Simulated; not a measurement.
CH6MgOSSi, SMILES `C[S][Mg][O][SiH3]`. The species carries charge 0 and has multiplicity 1.

```xyz
11

C     0.339    2.623   -1.802
S     1.478    2.227   -0.429
Mg    0.662    0.268    0.396
O     0.012   -1.271    1.036
Si   -0.566   -2.658    1.620
H     0.357    1.860   -2.580
H     0.686    3.560   -2.237
H    -0.684    2.769   -1.455
H    -1.974   -2.504    2.092
H    -0.555   -3.731    0.583
H     0.245   -3.142    2.776
```

Question: List the harmonic frequencies (cm⁻¹, unscaled) at PBE0-D4/def2-TZVP. (Best estimate.)

Answer: Computed: 7i, 41, 49, 79, 94, 145, 180, 307, 607, 719, 734, 734, 957, 958, 960, 974, 998, 1102, 1349, 1475, 1479, 2181, 2181, 2194, 3063, 3148, 3150.

Wall time of a run on this molecule: PBE0-D4/def2-TZVP vibrational analysis, 80 s. It ran on one NVIDIA H100 GPU, with 2 threads of AMD EPYC 7R13. Shared host and GPU; development build.
